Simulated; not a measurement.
Reactions of C$_{2}$H$_{7}$NOSn (`C[N](C)[Sn][OH]`).

Calculated with an electronic-structure code (gas phase, PBE0-D4/def2-TZVP geometries, no zero-point term in ΔE). CCSD(T)/CBS is the MP2 limit (def2-TZVPP, def2-QZVPP) plus CCSD(T) − MP2 in def2-TZVPP, frozen cores. This one scheme is used for every species. def2 core potentials past Kr. For Br, In, Sn outer-core shells are correlated without core-valence functions, which leaves a few kJ/mol of doubt a bond. Scalar relativity is left out up to krypton. One conformer a species, not always the lowest.

Task: Order these by ΔE at CCSD(T)/CBS, lowest first. (An estimate is asked.)
A. `C[N](C)[Sn][OH]` + `O=CO` → `[OH][Sn][OH]` + `CN(C)C=O`
B. `C[N](C)[Sn][OH]` + `C[N](C)[In]([NH2])[NH2]` → `C[N](C)[Sn][N](C)C` + `[NH2][In]([NH2])[OH]`
C. `C[N](C)[Sn][OH]` + `[F][In]([SH])[O][SiH3]` → `[OH][Sn][O][SiH3]` + `C[N](C)[In]([F])[SH]`
D. `C[N](C)[Sn][OH]` + `[F][Sn][Br]` → `[OH][Sn][Br]` + `C[N](C)[Sn][F]`
E. `C[N](C)[Sn][OH]` + CH₃SH → `C[S][Sn][OH]` + `CNC`

Result: A (-63.4 kJ/mol), E (-49.2 kJ/mol), C (-20.7 kJ/mol), D (-12.4 kJ/mol), B (+11.1 kJ/mol).

Largest T1 diagnostic: 0.018, for `[OH][Sn][OH]`.

Wall-clock times of runs on species here: CCSD(T)/def2-QZVPP single point (2 runs), 14 s to 8 min each. They ran on 2 to 4 threads of AMD EPYC or Intel Xeon 6975P-C. Shared hosts; development build.
